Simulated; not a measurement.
A set of 12 reactions (ligand exchange), with CCSD(T)/CBS values in kJ/mol:

```
                                                                                         reaction      ΔE
                                      `N[Si](F)(Cl)Cl` + `CC(=O)O` → `CC(=O)O[Si](F)(Cl)Cl` + NH₃   -17.0
                                      `FC[SiH2][AlH][Cl]` + `BCO` → `BC[O][AlH][Cl]` + `FC[SiH3]`  -108.9
                                            `C[O][GeH2][OH]` + CH₃NH₂ → `C[NH][GeH2][OH]` + CH₃OH    18.2
                                    `Cl[SiH2][SnH3]` + `NC[SiH3]` → `[SiH3]CN[SiH2]Cl` + `[SnH4]`   -41.3
                                                  `CB(N)[SiH2]O` + CH₃NH₂ → `CNB(C)N` + `O[SiH3]`  -114.2
                                       `C[SiH3]` + `[CH3][AlH][SH]` → `[CH3][AlH][S][SiH3]` + CH₄   -69.1
                                        `C[Si](O)(O)F` + `N[SiH2]F` → `O[Si](O)(F)N[SiH2]F` + CH₄   -73.9
`[F][Ge]([F])([F])[SiH3]` + `[OH][Ga]([Cl])[Cl]` → `[SiH3][O][Ga]([Cl])[Cl]` + `[F][GeH]([F])[F]`   -71.8
          `[SiH3][O][Cd][O][SiH3]` + `[SiH3]C[AsH2]` → `[SiH3]C[AsH][SiH3]` + `[OH][Cd][O][SiH3]`    77.2
                                 `[SiH3][O][Cd][O][SiH3]` + HBr → `[SiH3][O][Cd][Br]` + `O[SiH3]`  -120.3
                                                         `[GeH3][I]` + `NBS` → `NB[S][GeH3]` + HI    37.8
                                       `[SiH3][SiH3]` + `N=C(N)[SeH]` → `N=C(N)[Se][SiH3]` + SiH₄   -62.3
```

Isolated molecules relaxed with PBE0-D4/def2-TZVP; ΔE leaves out vibrations. CCSD(T)/CBS adds triple-zeta CCSD(T) − MP2 to the extrapolated MP2 energy (def2 sets, frozen cores). This one scheme is used for every species. Functionals use def2-TZVPP. B3LYP here is the variant with VWN-RPA as its local correlation; programs differ in this. def2 core potentials past Kr. For As, Br, Cd, Ga, Ge, I, Se, Sn outer-core shells are correlated without core-valence functions, which leaves a few kJ/mol of doubt a bond. Scalar relativity is left out up to krypton. Each species was taken in one conformer, which may not be the lowest. Close contacts that the SMILES don't draw, and that count in the energies: Al···F 2.02 Å in `FC[SiH2][AlH][Cl]`; O···B 1.68 Å in `BCO`.

Q: Give the mean, mean absolute and largest difference (level minus CCSD(T)/CBS, kJ/mol) for: PBE-D4, r2SCAN-D4, B3LYP-D4, B2PLYP, PBE, r2SCAN, PBE0, B3LYP, HF/def2-TZVPP, CCSD(T)/def2-TZVPP, HF/def2-QZVPP, MP2/def2-QZVPP, MP2/CBS(def2), CCSD/CBS(def2). (An estimate is asked.)

A: Computed: 
```
             level  mean  mean absolute  largest
            PBE-D4   6.9           10.7     27.1
         r2SCAN-D4   2.1            3.1      7.2
          B3LYP-D4  -0.2            3.3    -14.3
            B2PLYP   0.6            4.5    -12.7
               PBE   9.0           12.1     28.5
            r2SCAN   2.8            3.4      7.7
              PBE0   5.6            8.1     15.8
             B3LYP   3.0            6.0    -16.7
     HF/def2-TZVPP  -6.3           17.5    -58.8
CCSD(T)/def2-TZVPP   0.5            3.9     10.2
     HF/def2-QZVPP  -6.5           18.0    -60.5
    MP2/def2-QZVPP  -3.0            4.0     -9.7
     MP2/CBS(def2)  -3.1            3.8    -11.2
    CCSD/CBS(def2)  -0.6            2.6     -9.9
```

The largest T1 diagnostic in the set is 0.016, for `[OH][Cd][O][SiH3]` (customary mark 0.02).

CCSD(T)/CBS is a level of theory with its own doubt, and the functionals carry their triple-zeta basis error, so these figures describe this set and don't rank the functionals.

Wall times of runs on species here (2 to 14 atoms): PBE-D4/def2-TZVPP single point (44 runs), 0.3 to 11 s each on 2 to 4 threads, plus one NVIDIA H100 GPU for 3 of the runs; B3LYP-D4/def2-TZVPP single point (44 runs), 0.4 to 19 s each on 2 to 4 threads, plus one NVIDIA H100 GPU for 3 of the runs; r2SCAN-D4/def2-TZVPP single point (44 runs), 0.6 to 17 s each on 2 to 4 threads, plus one NVIDIA H100 GPU for 3 of the runs; MP2/def2-QZVPP single point (34 runs), 4.3 to 68 s each on 2 to 4 threads, plus one NVIDIA H100 GPU for 3 of the runs; PBE0-D4/def2-TZVP relaxation (44 runs), 0.85 s to 3.5 min each on 2 to 4 threads, plus one NVIDIA H100 GPU for 4 of the runs; PBE0-D4/def2-TZVP vibrational analysis (34 runs), 1.7 s to 3.5 min each on 2 to 4 threads, plus one NVIDIA H100 GPU for 3 of the runs. They ran on various AMD EPYC, Arm Neoverse and Intel Xeon processors (where recorded). Some hosts and some GPUs were shared with other jobs. The program was a development build.
